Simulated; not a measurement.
Two members of one family (Series BiX3), computed with an electronic-structure code in the gas phase; def2 core potentials for Bi, no spin–orbit coupling. Binding counts from free atoms in the multiplicity of their measured ground term, without zero-point energy. The structures are stationary points that may keep the symmetry of their start.

First: BiF3 (singlet, charge 0, PBE-D4/def2-TZVP geometry).

Cartesian coordinates in Å:
```
Bi 0.489 -0.501 -0.329
F -0.694 -1.069 1.206
F -0.968 0.380 -1.414
F 1.173 1.190 0.537
```

```
                 level  HOMO (eV)  LUMO (eV)  gap (eV)  binding per atom (eV)
 LDA (SPW92)/def2-TZVP      -8.87      -2.87      6.00                   4.08
       PBE-D4/def2-SVP      -8.03      -2.20      5.84                   3.34
      PBE0-D4/def2-SVP      -9.72      -1.56      8.15                   2.98
     PBE0-D4/def2-TZVP     -10.13      -1.86      8.27                   3.16
CAM-B3LYP-D4/def2-TZVP     -11.53      -1.00     10.53                   3.28
```

Second: BiH3 (singlet, charge 0, PBE-D4/def2-TZVP geometry).

```tsv
atom	x (Å)	y (Å)	z (Å)
Bi1	0.595	0.154	-0.487
H2	-0.640	-1.142	-0.723
H3	-0.714	1.314	-0.036
H4	0.760	-0.326	1.246
```

Q: What does the change do? Estimate second minus first.

A: 
| level | Δ HOMO (eV) | Δ LUMO (eV) | Δ gap (eV) | Δ binding per atom (eV) |
| --- | --- | --- | --- | --- |
| LDA (SPW92)/def2-TZVP | 2.01 | 1.80 | -0.21 | -1.78 |
| PBE-D4/def2-SVP | 1.39 | 1.42 | 0.03 | -1.40 |
| PBE0-D4/def2-SVP | 2.05 | 1.53 | -0.52 | -1.10 |
| PBE0-D4/def2-TZVP | 2.39 | 1.66 | -0.72 | -1.25 |
| CAM-B3LYP-D4/def2-TZVP | 2.54 | 1.69 | -0.85 | -1.28 |

Run times: 16 timed runs behind this (inputs of 4 atoms) took 0.25 to 6 s of wall time each (median 0.77 s), on 4 threads of AMD EPYC 7R43 or Arm Neoverse V1. Among them: PBE-D4/def2-SVP single point (2 runs), 0.25 to 0.4 s each; PBE-D4/def2-TZVP relaxation (2 runs), 1.7 to 3 s each. The times give a sense of scale, and aren't a controlled comparison. The hosts were shared, so the times are rough. The program was a development build.
